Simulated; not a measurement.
```yaml
crystal:
  periodic: [true, true, true]
  atoms:
    - {symbol: F, position_ang: [-0.167966, -2.124756, 0.398917]}
    - {symbol: B, position_ang: [-0.317090, -0.860864, 0.043173]}
    - {symbol: C, position_ang: [0.403331, 0.529428, 0.102581]}
    - {symbol: Te, position_ang: [-1.576544, 0.478176, -0.974080]}
    - {symbol: H, position_ang: [1.169552, 0.733624, -0.526919]}
    - {symbol: H, position_ang: [0.339496, 1.133214, 0.982891]}
basis:
  gaussian: {orbitals: x2c-TZVPPall}
magnetization: {spin_polarized: true, initial_magnetization: 2}
hamiltonian: {xc: {name: r2SCANh}, dispersion: d3bj}
```

```sh
$ dft run in.yaml --threads 2 --pin off --events-out ev --progress --plain --max-ram 4352MiB
```

Problem. How does the program answer? (Best estimate.)

Solution. The calculation gave: The program refused the input.
```
Error: YAML parse error: error: line 2 column 3: crystal: missing field `lattice` (a structure is typed as `lattice` and `atoms`, a molecule's as `atoms` in Å alone, or read from a run's directory, `checkpoint`)
 --> <input>:2:3
1 | crystal:
2 |   periodic: [true, true, true]
3 |   atoms:
4 |     - {symbol: F, position_ang: [-0.167966, -2.124756, 0.398917]}
```
